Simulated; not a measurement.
Reactions of C2H8MgN2 (`C[N](C)[Mg][NH2]`).

Calculated with an electronic-structure code (gas phase, PBE0-D4/def2-TZVP geometries, no zero-point term in ΔE). CCSD(T)/CBS adds triple-zeta CCSD(T) − MP2 to the extrapolated MP2 energy (def2 sets, frozen cores). This one scheme is used for every species, atoms too. No spin–orbit coupling; open shells (•) take unrestricted orbitals. Spin–orbit coupling would lower the free atoms: a little for C. For Mg outer-core shells are correlated without core-valence functions, so the limit isn't a true one: a few kJ/mol of doubt a bond, and 10 to 20 or more in all where bonds break to atoms. One conformer a species, not always the lowest.

Q: Order these by ΔE at CCSD(T)/CBS, lowest first. (An estimate is asked.)
A. `C[N](C)[Mg][NH2]` + H–F → `C[N](C)[Mg][F]` + NH₃
B. `C[N](C)[Mg][NH2]` + `CNC` → `C[N](C)[Mg][N](C)C` + NH₃
C. `C[N](C)[Mg][NH2]` + H₂S → `[NH2][Mg][SH]` + `CNC`
D. `C[N](C)[Mg][NH2]` → 2 C• + 8 H• + Mg (atom) + 2 N•
E. `C[N](C)[Mg][NH2]` + H₂O → `C[N](C)[Mg][OH]` + NH₃

A: A (-28.8 kcal/mol), C (-21.3 kcal/mol), E (-14.5 kcal/mol), B (+2.2 kcal/mol), D (+1073.4 kcal/mol).

Largest T1 diagnostic: 0.011, for `C[N](C)[Mg][F]`.

Wall-clock times of runs on species here: PBE0-D4/def2-TZVP vibrational analysis (9 runs), 0.8 s to 11 min each. They ran on 2 to 4 threads of various AMD EPYC and Intel Xeon processors (where recorded). Some shared hosts; development build.
